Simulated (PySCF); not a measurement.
A PySCF script (with the pyscf-properties extension) for the NMR shieldings of SMILES C1[CH2][GeH]([CH]2CC2)[CH2]1, C6H12Ge, on a GFN2-xTB geometry:

```python
import basis_set_exchange as bse
import numpy as np
from pyscf import gto, dft
from pyscf.prop import nmr

atoms = """
C     2.432199    0.214931    0.136557
C     1.827788    0.129574   -1.276459
Ge    0.166303   -0.662532   -0.491183
C    -1.324531    0.575790   -0.130138
C    -2.534193    0.570834   -1.017925
C    -2.635964    0.048708    0.374115
C     1.591136   -0.819896    0.904887
H     3.504974    0.020514    0.168395
H     2.261178    1.208793    0.550743
H     1.795849    1.078935   -1.805883
H     2.369769   -0.584542   -1.893791
H    -0.416998   -1.939526   -1.099919
H    -1.020523    1.541831    0.254346
H    -3.003908    1.514758   -1.252535
H    -2.567533   -0.144527   -1.827686
H    -2.739164   -1.019142    0.506589
H    -3.175078    0.630866    1.107163
H     1.394220   -0.556055    1.941160
H     2.064671   -1.800065    0.889596
"""
names = dict.fromkeys(["C", "Ge", "H"], "pcSseg-1")
basis = {el: gto.basis.parse(bse.get_basis(n, elements=[el], fmt="nwchem")) for el, n in names.items()}
mol = gto.M(atom=atoms, basis=basis, charge=0, verbose=0)
mf = dft.RKS(mol, xc="PBE0")
mf.grids.level = 2
mf.grids.alignment = dft.numint.BLKSIZE   # the property module wants whole blocks of grid points
mf.conv_tol = 1e-9
mf.kernel()

calc = nmr.RKS(mf)   # GIAO
C = mf.mo_coeff
Co = C[:, mf.mo_occ > 0]
resp = mf.gen_response(singlet=True, hermi=2)
def vind(x):   # induced exchange potential for any number of trial vectors
    d = np.einsum("pi,xij,qj->xpq", C, 2 * x.reshape(-1, C.shape[1], Co.shape[1]), Co, optimize=True)
    return np.einsum("xpq,pi,qj->xij", resp(d - d.transpose(0, 2, 1)), C, Co, optimize=True).ravel()
mo1, _ = nmr.rhf.solve_mo1(calc, with_cphf=vind)
sigma = calc.kernel(mo1)
for i, s in enumerate(sigma):   # ppm
    w = np.linalg.eigvalsh((s + s.T) / 2)
    print("%2d %-2s iso %8.1f  s11 %8.1f  s22 %8.1f  s33 %8.1f" % (i, mol.atom_pure_symbol(i), w.mean(), *w))
```

Q: What are the results?

A: 
```
 0 C  iso    160.9  s11    139.4  s22    170.3  s33    172.9
 1 C  iso    162.7  s11    131.7  s22    170.4  s33    185.9
 2 Ge iso   1315.7  s11   1238.6  s22   1318.0  s33   1390.5
 3 C  iso    186.1  s11    153.7  s22    179.6  s33    224.9
 4 C  iso    183.6  s11    154.1  s22    177.9  s33    218.9
 5 C  iso    184.2  s11    155.0  s22    178.3  s33    219.3
 6 C  iso    162.5  s11    131.9  s22    170.1  s33    185.6
 7 H  iso     29.6  s11     24.5  s22     26.8  s33     37.4
 8 H  iso     29.4  s11     26.5  s22     27.2  s33     34.4
 9 H  iso     30.0  s11     25.5  s22     27.1  s33     37.4
10 H  iso     29.7  s11     25.9  s22     27.5  s33     35.6
11 H  iso     27.0  s11     20.0  s22     23.6  s33     37.5
12 H  iso     31.4  s11     23.3  s22     29.0  s33     41.7
13 H  iso     30.9  s11     24.9  s22     26.3  s33     41.6
14 H  iso     31.5  s11     24.8  s22     29.3  s33     40.4
15 H  iso     31.5  s11     24.8  s22     29.3  s33     40.4
16 H  iso     31.0  s11     24.9  s22     26.3  s33     41.7
17 H  iso     30.0  s11     25.5  s22     27.1  s33     37.4
18 H  iso     29.7  s11     25.9  s22     27.5  s33     35.7
```

These numbers come from an equivalent density-fitted implementation of the same equations, which agrees with the script to about 0.01 ppm for H and up to a few tenths of a ppm for heavy atoms, so last digits may differ.

Relativistic effects, spin–orbit coupling among them, are left out; they matter for Ge and for the light atoms bonded to it.

Size and cost of the density-fitted run: 203 basis functions, 40 s wall time on 1 thread of an Arm Neoverse V1, shared host; peak memory 1 GiB.
